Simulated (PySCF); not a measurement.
C4H10S, triplet, at the geometry of the source list (a higher spin typed on purpose: for a closed-shell molecule this is an excited state), with bond 14-5 at 3.0 times its length; PBE/STO-3G (PySCF).

PySCF was given this input:
```python
from pyscf import gto, scf, dft

mol = gto.M(
    atom='''
C     2.56440000   -0.11540000    0.11420000
C     1.11170000    0.17840000   -0.20530000
S     0.05090000   -0.28100000    1.21340000
C    -1.54800000    0.38980000    0.64800000
C    -2.16230000   -0.41070000   -0.48500000
H     2.88150000    0.44890000    0.98760000
H     3.19280000    0.15800000   -0.73070000
H     2.69680000   -1.17380000    0.32360000
H     0.95740000    1.24240000   -0.39360000
H     0.78340000   -0.39760000   -1.07100000
H    -1.38760000    1.43110000    0.36450000
H    -2.18300000    0.35660000    1.53280000
H    -2.26390000   -1.45350000   -0.19480000
H    -0.31490000   -0.24990000   -3.16940000
H    -3.14760000   -0.01590000   -0.72410000
''',
    basis='sto-3g',
    spin=2,
    verbose=4,
)

mf = dft.UKS(mol)
mf.xc = 'pbe'
mf.kernel()
mo_i, mo_e, stable_i, stable_e = mf.stability(internal=True, external=False, return_status=True, nroots=6, tol=1e-6)
print('internally stable:', stable_i, ' externally stable:', stable_e)
if not stable_i:
    umf = mf.copy()
    umf.scf_summary = {}
    umf.kernel(umf.make_rdm1(mo_i, mf.mo_occ))
```

Output, abridged:

```
PySCF version 2.14.0

[INPUT] verbose = 4
[INPUT] num. atoms = 15
[INPUT] num. electrons = 50
[INPUT] charge = 0
[INPUT] spin (= nelec alpha-beta = 2S) = 2
[INPUT] symmetry False subgroup None
[INPUT] Mole.unit = angstrom
[INPUT] Symbol           X                Y                Z      unit          X                Y                Z       unit  Magmom
[INPUT]  1 C      2.564400000000  -0.115400000000   0.114200000000 AA    4.846013673835  -0.218074394775   0.215806723425 Bohr   0.0
[INPUT]  2 C      1.111700000000   0.178400000000  -0.205300000000 AA    2.100808532679   0.337127140622  -0.387960773373 Bohr   0.0
[INPUT]  3 S      0.050900000000  -0.281000000000   1.213400000000 AA    0.096187059740  -0.531013041003   2.292993679547 Bohr   0.0
[INPUT]  4 C     -1.548000000000   0.389800000000   0.648000000000 AA   -2.925296040827   0.736615243355   1.224542528718 Bohr   0.0
[INPUT]  5 C     -2.162300000000  -0.410700000000  -0.485000000000 AA   -4.086154799147  -0.776110519359  -0.916517170414 Bohr   0.0
[INPUT]  6 H      2.881500000000   0.448900000000   0.987600000000 AA    5.445245827934   0.848298057317   1.866293520620 Bohr   0.0
[INPUT]  7 H      3.192800000000   0.158000000000  -0.730700000000 AA    6.033517570511   0.298576727681  -1.380822879220 Bohr   0.0
[INPUT]  8 H      2.696800000000  -1.173800000000   0.323600000000 AA    5.096213412727  -2.218160525014   0.611515373909 Bohr   0.0
[INPUT]  9 H      0.957400000000   1.242400000000  -0.393600000000 AA    1.809223791659   2.347795737160  -0.743796202629 Bohr   0.0
[INPUT] 10 H      0.783400000000  -0.397600000000  -1.071000000000 AA    1.480411445984  -0.751355107127  -2.023896679409 Bohr   0.0
[INPUT] 11 H     -1.387600000000   1.431100000000   0.364500000000 AA   -2.622183970446   2.704387056865   0.688805172404 Bohr   0.0
[INPUT] 12 H     -2.183000000000   0.356600000000   1.532800000000 AA   -4.125272129926   0.673876336020   2.896572203733 Bohr   0.0
[INPUT] 13 H     -2.263900000000  -1.453500000000  -0.194800000000 AA   -4.278150973403  -2.746716922055  -0.368118649065 Bohr   0.0
[INPUT] 14 H     -0.314900000000  -0.249900000000  -3.169400000000 AA   -0.595074756626  -0.472242558529  -5.989297979197 Bohr   0.0
[INPUT] 15 H     -3.147600000000  -0.015900000000  -0.724100000000 AA   -5.948101949681  -0.030046645381  -1.368350686798 Bohr   0.0

nuclear repulsion = 232.251265816922
number of shells = 27
number of NR pGTOs = 117
number of NR cGTOs = 39
basis = sto-3g
ecp = {}

******** <class 'pyscf.dft.uks.UKS'> ********
method = UKS
initial guess = minao
damping factor = 0
level_shift factor = 0
DIIS = <class 'pyscf.scf.diis.CDIIS'>
diis_start_cycle = 1
diis_space = 8
diis_damp = 0
SCF conv_tol = 1e-09
SCF conv_tol_grad = None
SCF max_cycles = 50
direct_scf = True
direct_scf_tol = 1e-13
number electrons alpha = 26  beta = 24
XC library pyscf.dft.libxc version 7.1.2
    S. Lehtola, C. Steigemann, M. J. T. Oliveira, and M. A. L. Marques,  SoftwareX 7, 1–5 (2018)
XC functionals = pbe
    J. P. Perdew, K. Burke, and M. Ernzerhof,  Phys. Rev. Lett. 77, 3865 (1996)
    J. P. Perdew, K. Burke, and M. Ernzerhof,  Phys. Rev. Lett. 78, 1396 (1997)
    J. P. Perdew, K. Burke, and M. Ernzerhof,  Phys. Rev. Lett. 77, 3865 (1996)
    J. P. Perdew, K. Burke, and M. Ernzerhof,  Phys. Rev. Lett. 78, 1396 (1997)
radial grids:
    Treutler-Ahlrichs [JCP 102, 346 (1995); DOI:10.1063/1.469408] (M4) radial grids

becke partition: Becke, JCP 88, 2547 (1988); DOI:10.1063/1.454033
pruning grids: <function nwchem_prune>
grids dens level: 3
symmetrized grids: False
atomic radii adjust function: <function treutler_atomic_radii_adjust>
small_rho_cutoff = 0
Set gradient conv threshold to 3.16228e-05
tot grids = 173432
init E= -549.591360437213

cycle= 1 E= -549.686463938946  delta_E= -0.0951  |g|= 0.156  |ddm|= 3.32
cycle= 2 E= -549.694550236653  delta_E= -0.00809  |g|= 0.141  |ddm|= 0.534
cycle= 3 E= -549.708721210913  delta_E= -0.0142  |g|= 0.0269  |ddm|= 0.242
cycle= 4 E= -549.709134888596  delta_E= -0.000414  |g|= 0.00866  |ddm|= 0.0458
cycle= 5 E= -549.709183473384  delta_E= -4.86e-05  |g|= 0.00286  |ddm|= 0.0168
cycle= 6 E= -549.70919001157  delta_E= -6.54e-06  |g|= 0.000773  |ddm|= 0.00623
cycle= 7 E= -549.709190544125  delta_E= -5.33e-07  |g|= 0.000151  |ddm|= 0.00162
cycle= 8 E= -549.709190557992  delta_E= -1.39e-08  |g|= 8.82e-05  |ddm|= 0.000364
cycle= 9 E= -549.709190563176  delta_E= -5.18e-09  |g|= 1.97e-05  |ddm|= 0.000155
cycle= 10 E= -549.709190563429  delta_E= -2.54e-10  |g|= 7.78e-06  |ddm|= 3.87e-05
Extra cycle  E= -549.709190563421  delta_E= 7.73e-12  |g|= 9.02e-06  |ddm|= 2.51e-05
converged SCF energy = -549.709190563421  <S^2> = 2.0022568  2S+1 = 3.0015042
uhf_internal: lowest eigs of H = [0.10262925 0.33397948 0.44934434 0.46644439 0.46864142 0.47115368]
<class 'pyscf.dft.uks.UKS'> wavefunction is stable in the internal stability analysis
internally stable: True  externally stable: None
```
